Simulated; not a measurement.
Reactions of C3H4Se (`C#C[Se]C`).

Program: an electronic-structure code. Geometries: PBE0-D4/def2-TZVP. ΔE: electronic, gas phase. CBS: MP2 limit from def2 TZ/QZ plus the TZ coupled-cluster correction, frozen cores. This one scheme is used for every species. For Ga, Ge, Se outer-core shells are correlated without core-valence functions, which leaves a few kJ/mol of doubt a bond. Scalar relativity is left out up to krypton. Each species was taken in one conformer, which may not be the lowest.

```csv
reaction,MP2/CBS(def2) (kJ/mol),CCSD(T)/CBS(def2) (kJ/mol)
`C#C[Se]C` + `NCS` → `C#CSCN` + `C[SeH]`,-20,-19
`C#C[Se]C` + `[OH][Ge]([OH])([F])[Cl]` → `C[O][Ge]([OH])([F])[Cl]` + `C#C[SeH]`,71,62
`C#C[Se]C` + `COCC=N` → `C[Se]C=N` + `C#CCOC`,-3,-2
`C#C[Se]C` + `[OH][GeH3]` → `C[Se][GeH2][OH]` + `C#C`,-100,-101
`C#C[Se]C` + `Cc1ccno1` → `Cc1cc(C)on1` + `C#C[SeH]`,-9,-12
`C#C[Se]C` + `OCF` → `C#COCF` + `C[SeH]`,94,84
`C#C[Se]C` + `BCl` → `C[Se]BCl` + `C#C`,-114,-115
`C#C[Se]C` + `[F][GaH2]` → `C[Se][GaH][F]` + `C#C`,-139,-142
```

Largest T1 diagnostic: 0.015, for `Cc1ccno1`.

Wall-clock times of runs on species here: PBE0-D4/def2-TZVP vibrational analysis (17 runs), 3.1 s to 2.6 min each. They ran on 2 to 4 threads of various AMD EPYC, Arm Neoverse and Intel Xeon processors (where recorded), plus one NVIDIA H100 GPU for one of the runs. Some shared hosts and GPUs; development build.
